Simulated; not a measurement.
Program: an electronic-structure code. Geometries: PBE0-D4/def2-TZVP. ΔE: electronic, gas phase. CCSD(T)/CBS adds triple-zeta CCSD(T) − MP2 to the extrapolated MP2 energy (def2 sets, frozen cores). def2 core potentials past Kr. For In outer-core shells are correlated without core-valence functions, which leaves a few kJ/mol of doubt a bond. Each species was taken in one conformer, which may not be the lowest.

Consider the redistribution: `C[NH][InH][F]` + `F[SiH](F)F` → `[F][InH2]` + `CN[Si](F)(F)F`.

| level | ΔE (eV) |
| --- | --- |
| HF/def2-SVP | -0.85 |
| HF/def2-TZVPP | -0.81 |

Problem. What does CCSD(T)/CBS give? (An estimate is asked.)

Solution. Computed: -0.56 eV. The listed levels differ from it by -0.29, -0.25 eV.

Largest T1 diagnostic among the species: 0.016.

At CCSD(T), def2-SVP lies −0.04 eV from the extrapolated value and def2-TZVPP −0.05 eV. In def2-TZVPP, CCSD(T) changes the Hartree–Fock value by +0.21 eV (the triples alone add +0.04 eV) and MP2 changes it by +0.27 eV.

CCSD(T)/CBS has its own doubt, a few kJ/mol and more with outer-core shells, so smaller differences from it don't rank the levels.

Wall-clock times of runs on species here (4 to 10 atoms): PBE0-D4/def2-TZVPP single point (4 runs), 0.9 to 3.5 s each; PBE0-D4/def2-TZVP vibrational analysis (4 runs), 18 s to 3 min each. They ran on 2 to 4 threads (processor not recorded). The program was a development build.
